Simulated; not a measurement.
Reactions of AlH$_{8}$NSi$_{2}$ (`N[SiH]([AlH2])[SiH3]`).

Program: an electronic-structure code. Geometries: PBE0-D4/def2-TZVP. ΔE: electronic, gas phase. CBS: MP2 limit from def2 TZ/QZ plus the TZ coupled-cluster correction, frozen cores. This one scheme is used for every species, atoms too. DFT in def2-TZVPP. Open shells (•) are unrestricted, without spin–orbit coupling. Spin–orbit coupling would lower the free atoms: a little for Al, Si. One conformer a species, not always the lowest.

| reaction | MP2/CBS(def2) (kcal/mol) | B2PLYP (kcal/mol) | CCSD(T)/CBS(def2) (kcal/mol) |
| --- | --- | --- | --- |
| `N[SiH]([AlH2])[SiH3]` + H₂ → `N[SiH2][AlH2]` + SiH₄ | -4.7 | -7.2 | -4.9 |
| `N[SiH]([AlH2])[SiH3]` + `CCBCC` → `CC[SiH](N)[SiH3]` + `CC[BH][AlH2]` | 7.7 | 8.6 | 7.9 |
| `N[SiH]([AlH2])[SiH3]` → `[AlH2][N]([SiH3])[SiH3]` | -45.2 | -41.6 | -41.1 |
| `N[SiH]([AlH2])[SiH3]` + `CNCSC` → `CNCS[SiH3]` + `C[SiH](N)[AlH2]` | -27.3 | -25.3 | -24.9 |
| `N[SiH]([AlH2])[SiH3]` + `C[SiH](C)[NH][AlH2]` → `C[SiH]([SiH3])[NH][AlH2]` + `C[SiH](N)[AlH2]` | 2.1 | 1.9 | 2.2 |
| `N[SiH]([AlH2])[SiH3]` + `CC(F)[SiH2]F` → `C[SiH](N)[AlH2]` + `F[SiH2]C(F)[SiH3]` | -5.0 | -3.8 | -3.5 |
| `N[SiH]([AlH2])[SiH3]` + `N[SiH3]` → `[SiH3]N[SiH3]` + `N[SiH2][AlH2]` | -14.9 | -13.9 | -13.3 |
| `N[SiH]([AlH2])[SiH3]` + H₂S → `N[SiH]([SiH3])S` + `[AlH3]` | -19.4 | -16.9 | -16.6 |
| `N[SiH]([AlH2])[SiH3]` + `[SiH3]S` → `[AlH2][S][SiH3]` + `N[SiH2][SiH3]` | -34.5 | -32.1 | -31.9 |
| `N[SiH]([AlH2])[SiH3]` → Al• + 8 H• + N• + 2 Si• | 822.5 | 814.2 | 829.3 |

Largest T1 diagnostic: 0.018, for Al•.

Wall-clock times of runs on species here (2 to 16 atoms): PBE0-D4/def2-TZVPP single point (23 runs), 0.05 to 14 s each on 2 to 4 threads, plus one NVIDIA H100 GPU for 2 of the runs; PBE0-D4/def2-TZVP vibrational analysis (14 runs), 0.15 s to 6.5 min each on 2 to 4 threads, plus one NVIDIA H100 GPU for one of the runs. They ran on various AMD EPYC, Arm Neoverse and Intel Xeon processors (where recorded). Some hosts and some GPUs were shared, so the times are rough. The program was a development build.
